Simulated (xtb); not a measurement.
CH$_{3}$Te, charge +1, singlet, geometry from GFN2-xTB (a state made from the parent by changing its charge); GFN2-xTB run with xtb.

The xtb input:
```
$ xtb mol.xyz --gfn 2 --chrg 1 --json

# file mol.xyz
5

C     -1.78585187    -0.11350895     0.03121048
Te     0.32967253     0.01682145    -0.00433466
H     -2.16148071    -0.84754375    -0.69940252
H     -2.16932593    -0.24143550     1.05604311
H     -2.09705358     0.89531761    -0.31850103
```

It wrote (shortened):

```
   ID    Z sym.   atoms
    1    6 C      1
    2   52 Te     2
    3    1 H      3-5

           -------------------------------------------------
          |                Calculation Setup                |
           -------------------------------------------------

           -------------------------------------------------
          |                 G F N 2 - x T B                 |
           -------------------------------------------------

          ...................................................
          :                      SETUP                      :
          :.................................................:
          :  # basis functions                  17          :
          :  # atomic orbitals                  16          :
          :  # shells                            8          :
          :  # electrons                        12          :
          :  max. iterations                   250          :
          :  Hamiltonian                  GFN2-xTB          :
          :  restarted?                      false          :
          :  GBSA solvation                  false          :
          :  PC potential                    false          :
          :  electronic temp.          300.0000000     K    :
          :  accuracy                    1.0000000          :
          :  -> integral cutoff          0.2500000E+02      :
          :  -> integral neglect         0.1000000E-07      :
          :  -> SCF convergence          0.1000000E-05 Eh   :
          :  -> wf. convergence          0.1000000E-03 e    :
          :  Broyden damping             0.4000000          :
          :  net charge                          1          :
          :  unpaired electrons                  0          :
          ...................................................

 iter      E             dE          RMSdq      gap      omega  full diag
   1     -6.1102819 -0.611028E+01  0.212E+01    0.12       0.0  T
   2     -5.9064856  0.203796E+00  0.186E+01    0.14       1.0  T
   3     -6.1636573 -0.257172E+00  0.161E+01    0.21       1.0  T
   4     -6.1355042  0.281532E-01  0.112E+01    0.42       1.0  T
   5     -6.2404610 -0.104957E+00  0.440E+00    0.40       1.0  T
   6     -6.2373642  0.309683E-02  0.448E+00    0.40       1.0  T
   7     -6.2406392 -0.327499E-02  0.392E+00    0.41       1.0  T
   8     -6.2491191 -0.847996E-02  0.364E-01    0.45       1.0  T
   9     -6.2491693 -0.501550E-04  0.154E-01    0.46       1.0  T
[...]
         :: total energy              -6.197437843509 Eh    ::
[...]
        15                         -0.0242205              -0.6591
        16                          0.0574728               1.5639
      -------------------------------------------------------------
                  HL-Gap            0.0167931 Eh            0.4570 eV
             Fermi-level           -0.6680389 Eh          -18.1783 eV

     #   Z          covCN         q      C6AA      α(0)
     1   6 C        3.666    -0.088    22.458     6.796
     2  52 Te       0.903     0.361   400.356    37.291
     3   1 H        0.923     0.232     0.951     1.525
     4   1 H        0.923     0.232     0.951     1.525
     5   1 H        0.924     0.263     0.828     1.423

 Mol. C6AA /au·bohr⁶  :        755.696137
 Mol. C8AA /au·bohr⁸  :      55855.247148
 Mol. α(0) /au        :         48.560171

Wiberg/Mayer (AO) data.
largest (>0.10) Wiberg bond orders for each atom

 ---------------------------------------------------------------------------
     #   Z sym  total        # sym  WBO       # sym  WBO       # sym  WBO
 ---------------------------------------------------------------------------
     1   6 C    3.910 --     2 Te   1.396     3 H    0.871     4 H    0.871
                             5 H    0.771
     2  52 Te   1.694 --     1 C    1.396     5 H    0.155
     3   1 H    0.946 --     1 C    0.871
     4   1 H    0.946 --     1 C    0.871
     5   1 H    0.931 --     1 C    0.771     2 Te   0.155
 ---------------------------------------------------------------------------

Topologies differ in total number of bonds
Writing topology from bond orders to xtbtopo.mol

molecular dipole:
                 x           y           z       tot (Debye)
 q only:       -2.418      -0.001      -0.011
   full:       -1.632       0.023      -0.015       4.149
molecular quadrupole (traceless):
                xx          xy          yy          xz          yz          zz
 q only:        9.626       0.190      -4.835      -0.001       0.018      -4.791
  q+dip:        9.651       0.036      -4.917       0.052       0.072      -4.734
   full:        6.964      -0.610      -0.540       0.274      -2.310      -6.424

           -------------------------------------------------
          | TOTAL ENERGY               -6.197437843509 Eh   |
          | GRADIENT NORM               0.000124211889 Eh/α |
          | HOMO-LUMO GAP               0.456962799901 eV   |
           -------------------------------------------------

normal termination of xtb
```
